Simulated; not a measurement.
`CC1=CC(C)=[O+][Sn-]([Cl])[O]1` and `CC1=CC(C)=[O+][Zn-]([Cl])[O]1` differ in one atom or group.

PBE0-D4/def2-TZVP geometries, multiplicity 1.

Elements past krypton have def2 core potentials. Scalar relativity is left out up to krypton.

```csv
property,`CC1=CC(C)=[O+][Sn-]([Cl])[O]1`
LUMO energy (PBE/def2-TZVPP) / eV,-2.71
size of the dipole moment (PBE/def2-TZVPP) / D,3.80
HOMO energy (ωB97M-V/def2-TZVPP) / eV,-9.22
HOMO–LUMO gap (ωB97M-V/def2-TZVPP) / eV,9.42
LUMO energy (B3LYP/def2-TZVPP) / eV,-2.04
size of the dipole moment (ωB97M-V/def2-TZVPP) / D,3.98
```

Problem. Give the same properties after the change, and the shifts. (Estimate.)

Solution. The calculation gave: 
```json
{"property": "LUMO energy (PBE/def2-TZVPP) / eV", "`CC1=CC(C)=[O+][Zn-]([Cl])[O]1`": "-2.73", "shift": "-0.02"}
{"property": "size of the dipole moment (PBE/def2-TZVPP) / D", "`CC1=CC(C)=[O+][Zn-]([Cl])[O]1`": "5.67", "shift": "1.87"}
{"property": "HOMO energy (ωB97M-V/def2-TZVPP) / eV", "`CC1=CC(C)=[O+][Zn-]([Cl])[O]1`": "-9.50", "shift": "-0.28"}
{"property": "HOMO–LUMO gap (ωB97M-V/def2-TZVPP) / eV", "`CC1=CC(C)=[O+][Zn-]([Cl])[O]1`": "9.75", "shift": "0.33"}
{"property": "LUMO energy (B3LYP/def2-TZVPP) / eV", "`CC1=CC(C)=[O+][Zn-]([Cl])[O]1`": "-2.05", "shift": "-0.01"}
{"property": "size of the dipole moment (ωB97M-V/def2-TZVPP) / D", "`CC1=CC(C)=[O+][Zn-]([Cl])[O]1`": "5.96", "shift": "1.98"}
```

Dipoles are sizes alone; their direction can turn.

B3LYP here is the variant with VWN-RPA as its local correlation; programs differ in this.

Positive LUMOs are unbound, so they and the gaps depend on the basis.

Wall times of runs on species here (16 atoms): PBE0-D4/def2-TZVPP single point (2 runs), 4.2 to 6 s each on one NVIDIA H100 GPU, with 4 to 5 threads; PBE0-D4/def2-TZVP vibrational analysis, 3.4 min on one NVIDIA H100 GPU, with 4 threads. The processor was AMD EPYC 7R13. The hosts and some GPUs were shared, and the program was a development build.
